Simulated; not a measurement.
All-electron atom: Yb in [Xe] 4f14 6s1.5 5d0.5 (fractional occupations, a model configuration).

Calculated with a radial shooting solver on a logarithmic mesh with Libxc functionals: Dirac Kohn-Sham, Wu-Cohen GGA, spin-unpolarised, spherical densities, finite nucleus; open shells are shared between the two j in proportion to 2j + 1; Fermi nuclear charge, rms radius 5.3108 fm.

Energy parts (hartree):
| part | energy |
|---|---|
| total | -14073.1595 |
| kinetic | 15629.4134 |
| electron-nucleus | -34946.2011 |
| Hartree | 5537.1824 |
| exchange-correlation | -293.5543 |

Orbitals (lengths in bohr, moments of r in powers of bohr; <r^-3> diverges for s and p1/2; r(90%) holds 90 % of the orbital's charge):
orbital  occ.  eigenvalue (hartree)  r(90%)  <r^-3>
1s1/2       2             -2247.010  0.0357       -
2s1/2       2             -380.4783   0.129       -
2p1/2       2             -363.0079   0.114       -
2p3/2       4             -324.5274   0.124   13470
3s1/2       2             -85.74607   0.318       -
3p1/2       2             -78.01600   0.310       -
3p3/2       4             -69.84947   0.329    2975
3d3/2       4             -56.65357   0.301   509.4
3d5/2       6             -54.86918   0.307   441.4
4s1/2       2             -16.85746   0.702       -
4p1/2       2             -13.72699   0.722       -
4p3/2       4             -11.87644   0.769   674.0
4d3/2       4              -6.72006   0.833   99.27
4d5/2       6              -6.38319   0.850   84.32
4f5/2       6              -0.13258    1.36   12.68
4f7/2       8              -0.08419    1.42   11.99
5s1/2       2              -2.00699    1.75       -
5p1/2       2              -1.16235    2.03       -
5p3/2       4              -0.93875    2.21   79.04
5d3/2     0.2              -0.02822    6.81   2.055
5d5/2     0.3              -0.02191    7.53   1.512
6s1/2     1.5              -0.14445    5.86       -

The highest occupied level is 5d5/2 at -0.596 eV. Summed over all electrons, <r^2> = 75.01 bohr^2, which gives a Langevin (diamagnetic) susceptibility term of -59.4 x 10^-6 cm^3/mol. The electron density at the nucleus is 1.026e+06 e/bohr^3. The density falls to 0.001 e/bohr^3 at r = 4.99 bohr.

Empty levels of this run are not shown, since the potential may be unsettled where no density lies.

Run time: the calculation behind this needed 0.7 s on one thread (processor not recorded).
